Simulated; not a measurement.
Relaxation of CH3FOSSe (8 atoms, charge 0, multiplicity 1), to a largest force component of 0.02 eV/Å in at most 50 steps.

Level of theory: RKS PBE/def2-SVP.

```xyz
8
Properties=species:S:1:pos:R:3
O 0.234 0.472 1.115
C -0.196 -0.001 -0.144
F -1.586 0.180 -0.325
S 0.760 0.885 -1.482
Se 0.213 -1.911 -0.258
H 1.558 -2.231 -0.913
H 0.173 2.126 -1.114
H -0.664 -2.171 0.956
```

**Question.** Where does it end, and by what steps?

**Answer.** The run ended unconverged. The force dipped under the threshold on the way, but the program's further checks kept it going. After 49 steps the energy has fallen by 4.766 eV; H6 moved furthest, 1.73 Å. Parted: C2–Se5.

| step | energy less start (eV) | largest force component (eV/Å) | accepted |
| --- | --- | --- | --- |
| 0 | 0.0000 | 5.908 | yes |
| 2 | -2.9102 | 3.784 | yes |
| 4 | -3.9411 | 1.718 | yes |
| 6 | -4.3507 | 0.826 | yes |
| 8 | -4.4163 | 0.429 | yes |
| 10 | -4.5668 | 2.076 | yes |
| 12 | -4.6834 | 1.505 | yes |
| 14 | -4.7113 | 0.784 | no |
| 16 | -4.7385 | 0.136 | yes |
| 18 | -4.7409 | 0.215 | yes |
| 20 | -4.7325 | 0.448 | no |
| 22 | -4.7483 | 0.197 | yes |
| 24 | -4.7512 | 0.185 | yes |
| 26 | -4.7533 | 0.062 | yes |
| 28 | -4.7542 | 0.022 | yes |
| 30 | -4.7546 | 0.046 | yes |
| 32 | -4.7550 | 0.015 | yes |
| 34 | -4.7553 | 0.062 | yes |
| 36 | -4.7555 | 0.057 | yes |
| 38 | -4.7546 | 0.141 | no |
| 40 | -4.7559 | 0.032 | yes |
| 42 | -4.7565 | 0.121 | yes |
| 44 | -4.7560 | 0.214 | no |
| 46 | -4.7605 | 0.112 | yes |
| 48 | -4.7634 | 0.042 | yes |
| 49 | -4.7656 | 0.140 | yes |

```xyz
8
Properties=species:S:1:pos:R:3
O 0.120 0.801 0.890
C -0.457 0.846 -0.157
F -1.405 -0.061 -0.509
S -0.285 1.995 -1.500
Se 0.234 -2.909 -0.592
H 1.361 -3.786 -0.183
H 0.683 2.704 -0.853
H 0.242 -2.240 0.738
```

Run time: 2 min on 2 threads of Intel(R) Xeon(R) Processor @ 2.70GHz (shared host), peak memory 0.2 GiB.
